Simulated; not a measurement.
Geometry optimisation, RKS PBE-D4/def2-SVP.

Input:

```yaml
crystal:
  periodic: [false, false, false]
  atoms:
    - { symbol: Ga, position_ang: [0.024052, 0.231693, -0.080249] }
    - { symbol: Cl, position_ang: [-0.122488, 0.438549, 2.140621] }
    - { symbol: H, position_ang: [1.503901, 0.374933, -0.569533] }
    - { symbol: C, position_ang: [-1.719875, 0.078062, -0.959286] }
    - { symbol: H, position_ang: [-2.257725, -0.799069, -0.547467] }
    - { symbol: H, position_ang: [-2.323233, 0.981893, -0.736948] }
    - { symbol: H, position_ang: [-1.616777, -0.036718, -2.055334] }
    - { symbol: F, position_ang: [0.09839, -2.509267, 0.835562] }
    - { symbol: H, position_ang: [0.098057, -2.071576, 1.661635] }
basis:
  gaussian: { orbitals: def2-SVP }
hamiltonian:
  xc: pbe
  dispersion: d4
relax:
  f_tol: 0.03
  max_steps: 50
```

Command:

```bash
$ dft run input.yaml --threads 2 --pin off --max-ram 3072MiB --backend cpu --events-out ev --progress --plain --runs-dir out
```

Problem. Where does it end, and by what steps?

Solution. It converged. After 8 steps the energy has fallen by 0.281 eV; F8 moved furthest, 0.44 Å.

```json
{"step": "0", "energy less start (eV)": "0.0000", "largest force component (eV/Å)": "0.485", "accepted": "yes"}
{"step": "1", "energy less start (eV)": "-0.1412", "largest force component (eV/Å)": "0.455", "accepted": "yes"}
{"step": "2", "energy less start (eV)": "-0.2533", "largest force component (eV/Å)": "0.510", "accepted": "yes"}
{"step": "3", "energy less start (eV)": "-0.2678", "largest force component (eV/Å)": "0.414", "accepted": "yes"}
{"step": "4", "energy less start (eV)": "-0.2740", "largest force component (eV/Å)": "0.256", "accepted": "yes"}
{"step": "5", "energy less start (eV)": "-0.2797", "largest force component (eV/Å)": "0.131", "accepted": "yes"}
{"step": "6", "energy less start (eV)": "-0.2790", "largest force component (eV/Å)": "0.087", "accepted": "no"}
{"step": "7", "energy less start (eV)": "-0.2803", "largest force component (eV/Å)": "0.057", "accepted": "yes"}
{"step": "8", "energy less start (eV)": "-0.2806", "largest force component (eV/Å)": "0.028", "accepted": "yes"}
```

```xyz
9
Properties=species:S:1:pos:R:3
Ga 0.029 -0.026 -0.053
Cl -0.171 0.173 2.220
H 1.515 0.223 -0.489
C -1.723 0.015 -0.931
H -2.360 -0.801 -0.536
H -2.218 0.982 -0.711
H -1.631 -0.097 -2.029
F 0.173 -2.112 0.672
H 0.070 -1.669 1.546
```

Whether the end is a true minimum wasn't checked by a vibrational analysis.

Time of the run: 9.8 s on 2 threads of Intel(R) Xeon(R) 6975P-C (Granite Rapids) (shared host), peak memory 0.17 GiB.
